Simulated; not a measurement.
Relative stability

The two ends of one reaction step of CH6BNS, closed shell (PBE0-D4/def2-TZVP).

A:

B1  (0.608, -0.738, -0.203)
S2  (1.950, -1.130, -1.368)
N3  (-0.024, 0.498, -0.264)
C4  (-1.097, 0.941, 0.593)
H5  (0.260, 1.177, -0.954)
H6  (0.269, -1.540, 0.615)
H7  (2.191, -2.362, -0.903)
H8  (-0.818, 1.833, 1.161)
H9  (-2.002, 1.171, 0.021)
H10  (-1.337, 0.149, 1.302)
(Å)

B:

| atom | x (Å) | y (Å) | z (Å) |
| --- | --- | --- | --- |
| B1 | -0.6162 | -1.5961 | 0.7361 |
| S2 | 1.9576 | -0.0759 | -1.9370 |
| N3 | -0.7589 | -0.3776 | 0.5949 |
| C4 | -0.9586 | 1.0065 | 0.4696 |
| H5 | 1.0280 | -0.5013 | -1.0612 |
| H6 | -0.4707 | -2.7518 | 0.8602 |
| H7 | 2.8621 | 0.1185 | -0.9658 |
| H8 | -0.2623 | 1.4399 | -0.2555 |
| H9 | -1.9756 | 1.2259 | 0.1313 |
| H10 | -0.8053 | 1.5121 | 1.4276 |

Basis: def2-TZVPP; cores frozen in the correlated methods. B3LYP uses VWN-RPA correlation.

Problem. Which structure is lower at CCSD(T), and by how much? (To be estimated.)

Solution. By the calculation: A, by 43.33 kcal/mol (electronic energy, against the other). By their contacts, A is CH₆BNS ([CH3][NH][BH][SH]) and B is a complex of CH₄BN ([BH][N][CH3]) + H₂S.

All methods give the same order:

```csv
method,E(B) − E(A) (kcal/mol)
SPW92,49.67
PBE-D4,44.44
BLYP-D4,38.89
r2SCAN-D4,46.21
B97M-V,45.07
PBE0-D4,47.65
B3LYP-D4,42.07
r2SCAN0-D4,48.35
BHLYP-D4,45.56
CAM-B3LYP-D4,43.67
wB97X-V,46.45
wB97M-V,44.41
B2PLYP,41.97
PBE-QIDH,48.08
RPA on PBE,42.50
HF,44.68
MP2,43.06
CCSD,43.82
CCSD(T),43.33
```

The T1 diagnostic stays at or below 0.013.

Labels in which every atom is bracketed show which atoms are joined, not bond orders.

For scale, one of the runs: CCSD(T)/def2-TZVPP, 219 basis functions, launched by `dft run in.yaml --threads 4 --pin off --events-out ev --progress --plain --max-ram 9574MiB`. Hardware: 4 CPU threads of an Arm Neoverse V1, shared host. Wall time 62 s; peak host memory 3.3 GiB.
